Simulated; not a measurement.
An input meant for cis-[CoF2(acac)2]- (C₁₀H₁₄CoF₂O₄⁻) (charge -1, singlet; atoms displaced at random, 0.15 Å in each coordinate).

```yaml
crystal:
  periodic: [false, false, false]
  atoms:
    - {symbol: C, position_ang: [-2.043056, 1.206698, 0.957624]}
    - {symbol: C, position_ang: [-3.602421, 0.787075, 1.166647]}
    - {symbol: C, position_ang: [-1.535332, 2.466583, 1.206768]}
    - {symbol: C, position_ang: [0.232281, 2.450911, 0.795915]}
    - {symbol: C, position_ang: [0.338477, 3.917891, 0.962744]}
    - {symbol: C, position_ang: [0.964811, -2.675406, -0.022987]}
    - {symbol: C, position_ang: [1.061718, -4.291450, 0.466466]}
    - {symbol: C, position_ang: [1.092675, -2.667621, -1.427861]}
    - {symbol: C, position_ang: [0.844855, -0.970380, -1.818836]}
    - {symbol: C, position_ang: [1.330975, -1.116704, -3.533676]}
    - {symbol: Co, position_ang: [0.489578, -0.094176, 0.554991]}
    - {symbol: F, position_ang: [0.396669, 0.145624, 2.504286]}
    - {symbol: F, position_ang: [2.466329, 0.080915, 0.444425]}
    - {symbol: O, position_ang: [-1.121546, 0.070191, 0.607404]}
    - {symbol: O, position_ang: [0.903470, 1.881329, 0.476965]}
    - {symbol: O, position_ang: [0.542339, -1.789937, 0.745236]}
    - {symbol: O, position_ang: [0.768307, -0.031897, -1.439995]}
    - {symbol: H, position_ang: [-4.015191, 1.793647, 1.406862]}
    - {symbol: H, position_ang: [-4.100950, 0.411952, 0.371808]}
    - {symbol: H, position_ang: [-3.365984, -0.104049, 1.860794]}
    - {symbol: H, position_ang: [-2.161901, 3.159535, 1.169087]}
    - {symbol: H, position_ang: [-0.248725, 4.803185, 1.143276]}
    - {symbol: H, position_ang: [0.802978, 4.464364, 0.028254]}
    - {symbol: H, position_ang: [1.010221, 3.967428, 1.702352]}
    - {symbol: H, position_ang: [1.085053, -4.559987, -0.690797]}
    - {symbol: H, position_ang: [2.153145, -4.154216, 1.168080]}
    - {symbol: H, position_ang: [0.138104, -4.226707, 0.826623]}
    - {symbol: H, position_ang: [1.626973, -3.208699, -1.844373]}
    - {symbol: H, position_ang: [1.431240, -1.735424, -3.511567]}
    - {symbol: H, position_ang: [2.124879, -0.150542, -3.640368]}
    - {symbol: H, position_ang: [0.433736, -0.308363, -3.887820]}
basis:
  gaussian: {orbitals: def2-SVP, fitting: {mean_field: cc-pVTZ-jkfit}, final_grid: {core_spheres: 8, valence_spheres: 7, degree: 23}}
total_charge: -1
hamiltonian: {xc: {name: HF}}
```

```sh
$ dft run in.yaml --threads 2 --pin off --events-out ev --progress --plain --max-ram 32768MiB --backend cuda --devices 0, --max-vram 18GiB
```

Task: Predict how the program answers.

Result: The program refused the input.
```
Functional definition: HF
Error: [file] the basis set cc-pVTZ-JKFIT has no functions for Co
```

Time and hardware: the run behind this (31 atoms in its input) lasted 2.4 s of wall time on one NVIDIA H100 GPU, with 2 threads of AMD EPYC 7R13. The host and GPU were shared with other jobs. The program was a development build.
